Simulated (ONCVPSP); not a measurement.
# Debugging a pseudopotential input (astatine, ONCVPSP 4.0.1)

Command:

```bash
oncvpsp.x < At.dat > At.out
```

Input:

```
# ATOM AND REFERENCE CONFIGURATION
# atsym  z   nc   nv     iexc    psfile
  At 85.00   12    3  -102130      upf
#
#   n    l    f
    1    0    2.00
    2    0    2.00
    2    1    6.00
    3    0    2.00
    3    1    6.00
    3    2   10.00
    4    0    2.00
    4    1    6.00
    4    2   10.00
    4    3   14.00
    5    0    2.00
    5    1    6.00
    5    2   10.00
    6    0    2.00
    6    1    2.00
#
# PSEUDOPOTENTIAL AND OPTIMIZATION
# lmax
    2
#
#   l,   rc,      ep,       ncon, nbas, qcut
    0    1.50    0.00    4    9   25.00
    1    2.00    0.00    4    8    4.10
    2    1.20    0.00    5    9    8.40
#
# LOCAL POTENTIAL
# lloc, lpopt,  rc(5),   dvloc0
    4    4    0.85    3.00
#
# VANDERBILT-KLEINMAN-BYLANDER PROJECTORs
# l, nproj, debl
    0    2    2.80
    1    2    2.10
    2    2    2.80
#
# MODEL CORE CHARGE
# icmod, fcfact, rcfact
    1    0.55    0.00
#
# LOG DERIVATIVE ANALYSIS
# epsh1, epsh2, depsh
   -4.00    5.00    0.02
#
# OUTPUT GRID
# rlmax, drl
    6.00    0.01
#
# TEST CONFIGURATIONS
# ncnf
    4
# nvcnf
#   n    l    f
    3
    5    2   10.00
    6    0    2.00
    6    1    5.00
#
    3
    5    2   10.00
    6    0    2.00
    6    1    4.00
#
    3
    5    2   10.00
    6    0    2.00
    6    1    3.00
#
    3
    5    2   10.00
    6    0    1.00
    6    1    6.00
#
```

Output:

```
ONCVPSP  (Optimized Norm-Conservinng Vanderbilt PSeudopotential)
scalar-relativistic version 4.0.1

#   n    l    f        energy (Ha)
    1    0    2.00    -3.5271136E+03
    2    0    2.00    -6.4034023E+02
    2    1    6.00    -5.4453979E+02
    3    0    2.00    -1.5708206E+02
    3    1    6.00    -1.2991384E+02
    3    2   10.00    -1.0353674E+02
    4    0    2.00    -3.7853734E+01
    4    1    6.00    -2.8959932E+01
    4    2   10.00    -1.9075751E+01
    4    3   14.00    -8.2628521E+00
    5    0    2.00    -7.9644682E+00
    5    1    6.00    -5.4021304E+00
    5    2   10.00    -2.5570909E+00
    6    0    2.00    -1.7347049E+00
    6    1    2.00    -1.1835805E+00

Reference configufation results
  iterations    22
  all-electron total energy (Ha)   -2.28662881D+04

Begin loop to  construct optimized pseudo wave functions
and semi-local pseudopoentials for all angular momenta

   Wellstate for l =  0  n =  8
     eigenvalue =   1.0653
     asymptotic potential =   1.5653
     half-point radius =  2.7796

Calculating optimized projector #   1

 for l=   0

    Fraction of norm inside rc  0.270656
    Optimizing pswf for qcut=  24.99 a_B^-1,  ecut= 312.28 Ha
    Residual kinetic energy error=  3.16D-12 Ha
 ERROR pspot:  first pseudo wave function has node,          program will stop
 ERROR pspot: try changing psp parameters for this l
```

Problem. This input was made by a single change from one that runs to its end. What was changed?

Solution. The change: qcut of l = 0 set to 25.00. The program stops during the generation: "ERROR pspot: first pseudo wave function has node, program will stop".

Of two timed runs behind this (1 unconverged or failed), the shorter lasted 0.37 s of wall time and the longer 6.7 s, on one thread (processor not recorded).
